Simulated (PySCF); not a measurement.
Isomers of C4H11ClSi2, mass 150.009 u with the commonest isotopes. The calculation used PBE0-D3(BJ)/def2-SVP geometry optimisation, gas phase (PySCF). One conformer each, none proved a minimum here; rigid rotors.

Question: Order these by radius of gyration √(Σ m r²/M), smallest first.
A. `[CH2:1]=[C:2]([CH3:3])[Si@H:4]([Cl:5])[CH2:6][SiH3:7]` with C1–C2–Si4–Cl5 127°, C2–Si4–C6–Si7 74°
B. `[Cl:1][CH2:2][Si@@H:3]1[CH2:4][CH2:5][CH2:6][SiH2:7]1` with Cl1–C2–Si3–C4 56°, C2–Si3–C4–C5 -136°, Si3–C4–C5–C6 49°, C4–C5–C6–Si7 -55°, C5–C6–Si7–Si3 32°
C. `[CH3:1][Si@H:2]1[CH2:3][Si@@H:4]([CH2:5][Cl:6])[CH2:7]1` with C3–Si4–C5–Cl6 -65°, C1–Si2–C3–Si4 102°, Si2–C3–Si4–C5 -100°, C3–Si4–C7–Si2 -13°, C1–Si2–C7–Si4 -103°

Answer: B (2.071 Å), A (2.180 Å), C (2.237 Å).

Question: Order these by rotational constant B, largest first.
A. `[CH3:1][Si@H:2]1[CH2:3][Si@@H:4]([CH2:5][Cl:6])[CH2:7]1` with C3–Si4–C5–Cl6 -65°, C1–Si2–C3–Si4 102°, Si2–C3–Si4–C5 -100°, C3–Si4–C7–Si2 -13°, C1–Si2–C7–Si4 -103°
B. `[CH2:1]=[C:2]([CH3:3])[Si@H:4]([Cl:5])[CH2:6][SiH3:7]` with C1–C2–Si4–Cl5 127°, C2–Si4–C6–Si7 74°
C. `[Cl:1][CH2:2][Si@@H:3]1[CH2:4][CH2:5][CH2:6][SiH2:7]1` with Cl1–C2–Si3–C4 56°, C2–Si3–C4–C5 -136°, Si3–C4–C5–C6 49°, C4–C5–C6–Si7 -55°, C5–C6–Si7–Si3 32°
D. `[CH3:1][Si@H:2]1[CH2:3][Si@H:4]([CH2:5][Cl:6])[CH2:7]1` with C3–Si4–C5–Cl6 -51°

Answer: B (1072 MHz), C (1002 MHz), D (862.8 MHz), A (809.4 MHz).

Question: Order these by dipole moment, smallest first.
A. `[CH3:1][Si@H:2]1[CH2:3][Si@@H:4]([CH2:5][Cl:6])[CH2:7]1` with C3–Si4–C5–Cl6 -65°, C1–Si2–C3–Si4 102°, Si2–C3–Si4–C5 -100°, C3–Si4–C7–Si2 -13°, C1–Si2–C7–Si4 -103°
B. `[CH2:1]=[C:2]([CH3:3])[Si@H:4]([Cl:5])[CH2:6][SiH3:7]` with C1–C2–Si4–Cl5 127°, C2–Si4–C6–Si7 74°
C. `[CH3:1][Si@H:2]1[CH2:3][Si@H:4]([CH2:5][Cl:6])[CH2:7]1` with C3–Si4–C5–Cl6 -51°
D. `[Cl:1][CH2:2][Si@@H:3]1[CH2:4][CH2:5][CH2:6][SiH2:7]1` with Cl1–C2–Si3–C4 56°, C2–Si3–C4–C5 -136°, Si3–C4–C5–C6 49°, C4–C5–C6–Si7 -55°, C5–C6–Si7–Si3 32°
E. `[CH2:1]=[CH:2][CH2:3][SiH2:4][SiH2:5][CH2:6][Cl:7]` with C1–C2–C3–Si4 114°, C2–C3–Si4–Si5 -55°, C3–Si4–Si5–C6 58°, Si4–Si5–C6–Cl7 48°

Answer: D (1.24 D), E (1.43 D), C (1.60 D), A (1.88 D), B (2.05 D).

```csv
SMILES,point group,Ia (u·Å²),Ib (u·Å²),Ic (u·Å²),κ,μa (D),μb (D),μc (D)
C=C(C)[Si@H](Cl)C[SiH3],C1,303.74,471.51,650.80,-0.33,0.41,1.72,1.03
ClC[Si@@H]1CCC[SiH2]1,C1,253.29,504.16,529.48,-0.91,0.18,1.11,0.51
C=CC[SiH2][SiH2]CCl,C1,338.18,474.92,616.39,-0.28,0.75,0.07,1.22
C[Si@H]1C[Si@@H](CCl)C1,C1,198.48,624.36,678.11,-0.93,1.47,0.06,1.17
C[Si@H]1C[Si@H](CCl)C1,Cs,185.56,585.75,641.92,-0.92,0.64,1.47,0.00
```

Time and hardware: 5 timed runs behind this (PBE0-D3(BJ)/def2-SVP geometry optimisation; inputs of 18 atoms) took 54 s to 2.8 min of wall time each (median 2.8 min), on one thread of Arm Neoverse V1 or Arm Neoverse V2. The hosts were shared with other jobs, which can slow a run.
